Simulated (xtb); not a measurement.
The xtb input:
```
$ xtb mol.xyz --gfn 2 --chrg -1 --alpb chcl3 --json

# file mol.xyz
19

C     -3.93813186     0.42639056    -0.18092036
O     -2.66673274     0.37620914     0.39975709
C     -1.67106276    -0.04251117    -0.51103363
C     -0.30625530    -0.04512537     0.17319723
O      0.62913748    -0.50248614    -0.75970812
C      1.92040989    -0.78570668    -0.19492530
C      2.73596814     0.41856462     0.40718386
O      3.94841891     0.08901534     0.74170506
H     -4.25123502    -0.56067449    -0.54990048
H     -3.96872453     1.13338012    -1.02186076
H     -4.62798104     0.75731419     0.59446895
H     -1.89534388    -1.05535982    -0.88046116
H     -1.63840267     0.63301139    -1.37882993
H     -0.33803835    -0.70667956     1.05412469
H     -0.07216048     0.96936563     0.52334192
H      2.49653426    -1.20090522    -1.02455141
H      1.81384710    -1.56113191     0.57912330
H      2.65500603     1.24483778    -0.38776092
H      2.09434067     0.81526367     1.27726250
```

### Question
What partial charges in atom order does GFN2-xTB with ALPB(chcl3) (xtb 6.7.1) give?

### Answer
C1 0.04, O2 -0.35, C3 0.08, C4 0.10, O5 -0.38, C6 0.06, C7 0.18, O8 -0.84, H9 0.04, H10 0.04, H11 0.07, H12 0.04, H13 0.04, H14 0.03, H15 0.03, H16 0.03, H17 0.00, H18 -0.11, H19 -0.11

### Question
Predict the total energy from GFN2-xTB with ALPB(chcl3).

### Answer
-28.758577 Ha

### Question
What HOMO-LUMO gap does GFN2-xTB with ALPB(chcl3) give?

### Answer
7.72 eV
